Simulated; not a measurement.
Values are calculated unless marked as measured or tabulated.
Task: Ionisation ladder of curium, from Cm6+ to Cm10+. Each ion is in the ground configuration listed by NIST, and IE = E(next ion) - E(this ion). Level of theory: scalar-relativistic Kohn-Sham, r2SCAN, spin-unpolarised, spherical densities, finite nucleus; meta-GGA in the generalised Kohn-Sham scheme; Fermi nuclear charge, rms radius 5.8153 fm (a radial shooting solver on a logarithmic mesh with Libxc functionals).

species  configuration  IE, Delta-SCF (eV)  -e(HOMO) (eV)  HOMO
Cm6+          [Rn] 5f4                   ?         80.408    5f
Cm7+      [Hg] 5f5 6p4              113.43         93.420    5f
Cm8+      [Hg] 5f5 6p3                   ?         109.57    5f
Cm9+      [Hg] 5f5 6p2              136.30         126.17    5f
Cm10+     [Hg] 5f4 6p2              157.06         146.53    5f

Estimate the withheld Delta-SCF values.

Result: Cm6+: 112.99 eV (NIST 97); Cm8+: 127.94 eV (NIST 128).

Beside tabulated values, note that spin-unpolarised runs miss the spin-polarisation part of the exchange energy of open shells, and scalar-relativistic runs lack spin-orbit coupling.

Timing: 6 timed runs behind this took 0.18 to 5.2 s of wall time each (median 0.2 s), on one thread (processor not recorded).
